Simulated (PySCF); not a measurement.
This PySCF input asks for the NMR shieldings of `CC[C@H]([BH2-][NH2+]C)/C=C\F`, C₆H₁₅BFN; the geometry comes from GFN2-xTB.

```python
import basis_set_exchange as bse
import numpy as np
from pyscf import gto, dft
from pyscf.prop import nmr

atoms = """
C    -3.071936   -0.045960   -0.904393
C    -1.780024   -0.849229   -0.788486
C    -0.607268   -0.010778   -0.275094
B     0.804819   -0.876877   -0.310519
N     1.960514    0.203956    0.077525
C     3.327224   -0.307118    0.066694
C    -0.867339    0.468950    1.104049
C    -0.433099    1.600600    1.635765
F     0.298314    2.504977    0.907642
H    -3.372675    0.340892    0.067403
H    -3.877992   -0.665787   -1.293056
H    -2.935772    0.798899   -1.577223
H    -1.933806   -1.697799   -0.118890
H    -1.516991   -1.251407   -1.768006
H    -0.499480    0.858953   -0.934021
H     0.847555   -1.733402    0.515190
H     1.050339   -1.259243   -1.409750
H     1.719035    0.555274    1.002170
H     1.863817    0.981984   -0.571238
H     3.400504   -1.138994    0.764052
H     3.559859   -0.680153   -0.928504
H     4.051524    0.461460    0.343245
H    -1.417190   -0.191754    1.758589
H    -0.581667    1.952319    2.644412
"""
names = dict.fromkeys(["C", "B", "N", "F", "H"], "pcSseg-1")
basis = {el: gto.basis.parse(bse.get_basis(n, elements=[el], fmt="nwchem")) for el, n in names.items()}
mol = gto.M(atom=atoms, basis=basis, charge=0, verbose=0)
mf = dft.RKS(mol, xc="PBE0")
mf.grids.level = 2
mf.grids.alignment = dft.numint.BLKSIZE   # the property module wants whole blocks of grid points
mf.conv_tol = 1e-9
mf.kernel()

calc = nmr.RKS(mf)   # GIAO
C = mf.mo_coeff
Co = C[:, mf.mo_occ > 0]
resp = mf.gen_response(singlet=True, hermi=2)
def vind(x):   # induced exchange potential for any number of trial vectors
    d = np.einsum("pi,xij,qj->xpq", C, 2 * x.reshape(-1, C.shape[1], Co.shape[1]), Co, optimize=True)
    return np.einsum("xpq,pi,qj->xij", resp(d - d.transpose(0, 2, 1)), C, Co, optimize=True).ravel()
mo1, _ = nmr.rhf.solve_mo1(calc, with_cphf=vind)
sigma = calc.kernel(mo1)
for i, s in enumerate(sigma):   # ppm
    w = np.linalg.eigvalsh((s + s.T) / 2)
    print("%2d %-2s iso %8.1f  s11 %8.1f  s22 %8.1f  s33 %8.1f" % (i, mol.atom_pure_symbol(i), w.mean(), *w))
```

Task: What does it print?

Result: 
```
 0 C  iso    168.3  s11    153.6  s22    165.4  s33    186.0
 1 C  iso    156.4  s11    146.9  s22    150.6  s33    171.6
 2 C  iso    149.9  s11    133.1  s22    141.7  s33    174.9
 3 B  iso    115.9  s11     99.9  s22    113.2  s33    134.8
 4 N  iso    214.9  s11    204.7  s22    212.1  s33    227.9
 5 C  iso    153.9  s11    133.2  s22    139.3  s33    189.1
 6 C  iso     50.7  s11    -67.0  s22     78.0  s33    141.0
 7 C  iso     34.2  s11    -54.5  s22     74.1  s33     83.0
 8 F  iso    321.0  s11    246.0  s22    309.6  s33    407.4
 9 H  iso     30.5  s11     25.8  s22     30.5  s33     35.3
10 H  iso     30.6  s11     25.8  s22     27.5  s33     38.4
11 H  iso     30.9  s11     26.8  s22     29.3  s33     36.7
12 H  iso     30.5  s11     25.9  s22     30.4  s33     35.4
13 H  iso     30.0  s11     24.4  s22     30.1  s33     35.6
14 H  iso     30.1  s11     27.5  s22     31.0  s33     32.0
15 H  iso     30.2  s11     26.5  s22     31.5  s33     32.7
16 H  iso     29.7  s11     26.0  s22     31.3  s33     31.8
17 H  iso     28.3  s11     20.4  s22     27.5  s33     37.0
18 H  iso     29.0  s11     21.9  s22     28.4  s33     36.6
19 H  iso     29.1  s11     24.8  s22     27.3  s33     35.2
20 H  iso     28.9  s11     24.4  s22     27.3  s33     35.1
21 H  iso     29.1  s11     23.8  s22     26.8  s33     36.7
22 H  iso     26.4  s11     23.5  s22     26.3  s33     29.3
23 H  iso     24.8  s11     21.9  s22     25.0  s33     27.3
```

These numbers come from an equivalent density-fitted implementation of the same equations, which agrees with the script to about 0.01 ppm for H and up to a few tenths of a ppm for heavy atoms, so last digits may differ.

Size and cost of the density-fitted run: 228 basis functions, 71 s wall time on 1 thread of an Arm Neoverse V1, shared host; peak memory 1.1 GiB.
